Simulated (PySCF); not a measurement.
One ligand changed at a time: Co3+ H2O-NH3. All species are isolated molecules in the gas phase. One relaxed conformer stands for each flexible species; it need not be the lowest. Multiplicities are imposed; where one is given, others were not computed.

Quantity: adiabatic spin-state energy, in eV.

Level 1: TPSSh-D3(BJ)/def2-TZVP // r2SCAN-D4/def2-SVP (PySCF)

```
species                                                  level 1
-------------------------------------------------------  -------
[Co(H2O)2(NH3)4]3+: multiplicity 5 minus multiplicity 1     1.26
[Co(H2O)6]3+: multiplicity 5 minus multiplicity 1          0.017
[Co(H2O)(NH3)5]3+: multiplicity 3 minus multiplicity 1      0.77
```
